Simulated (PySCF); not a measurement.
# Bonding in `FC(F)C[C@H]1C[SiH2]1`

Compound: C₄H₈F₂Si.
Numbering: `[F:1][CH:2]([F:3])[CH2:4][C@H:5]1[CH2:6][SiH2:7]1` (hydrogens: H8 on C2; H9, H10 on C4; H11 on C5; H12, H13 on C6; H14, H15 on Si7)

Cartesian coordinates in Å at the GFN2-xTB level; atoms count from 1:
```
atom  x, y, z in Å
F1     1.3873   -0.4839    1.8579
C2     1.8842    0.0175    0.6972
F3     3.0780   -0.6013    0.5077
C4     0.9374   -0.2478   -0.4590
C5    -0.3432    0.5363   -0.2971
C6    -1.5581    0.0616   -1.1103
Si7   -1.7764   -0.1153    0.7528
H8     2.0863    1.0872    0.8615
H9     1.4582    0.0250   -1.3824
H10    0.7277   -1.3189   -0.4869
H11   -0.1681    1.6068   -0.3409
H12   -2.0831    0.8279   -1.6630
H13   -1.3920   -0.8155   -1.7206
H14   -2.5892    0.8701    1.4395
H15   -1.6534   -1.4416    1.3217
```

Bond orders from the PBE0/pcSseg-1 density (PySCF). Geometry: GFN2-xTB, one conformer, isolated molecule.

Q: How far do the computed orders between heavy atoms stray from the drawn ones?

A: The largest departure is 0.114, at C5–C6 (drawn single, 0.886).

Q: Set the Mayer orders of the bonds beside their lengths.

A: 
| bond | drawn as | length (Å) | Mayer order |
| --- | --- | --- | --- |
| F1–C2 | single | 1.358 | 0.950 |
| C2–F3 | single | 1.358 | 0.949 |
| C2–C4 | single | 1.518 | 1.017 |
| C4–C5 | single | 1.510 | 1.010 |
| C5–C6 | single | 1.537 | 0.886 |
| C6–Si7 | single | 1.884 | 0.960 |
| Si7–C5 | single | 1.892 | 0.910 |
| C2–H8 | single | 1.101 | 0.951 |
| C4–H9 | single | 1.095 | 0.933 |
| C4–H10 | single | 1.092 | 0.932 |
| C5–H11 | single | 1.086 | 0.939 |
| C6–H12 | single | 1.081 | 0.951 |
| C6–H13 | single | 1.081 | 0.950 |
| Si7–H14 | single | 1.450 | 0.946 |
| Si7–H15 | single | 1.448 | 0.945 |

By pair of heavy elements: C–F: all 2 within 0.02 of one another (0.949 to 0.950). C–C: lowest C5–C6 (0.886, 1.537 Å), highest C2–C4 (1.017, 1.518 Å). C–Si: lowest Si7–C5 (0.910, 1.892 Å), highest C6–Si7 (0.960, 1.884 Å).

Q: Sum the orders of all bonds at each heavy atom with more than one neighbour and set the sums beside the valence in the SMILES.

A: C2 3.867 (drawn 4), C4 3.892 (drawn 4), C5 3.745 (drawn 4), C6 3.747 (drawn 4), Si7 3.761 (drawn 4). Orders between atoms that aren't bonded are not in these sums.

For a closed shell the Mayer order of atoms A and B is Σ (PS)μν (PS)νμ over the basis functions μ on A and ν on B, with P the density and S the overlap matrix.

The run behind these numbers computed NMR shieldings as well. Hardware: one thread of an Arm Neoverse V1, shared host with 32 logical CPUs at a one-minute load of 21. Cost: 21 s, 0.93 GiB resident at most.
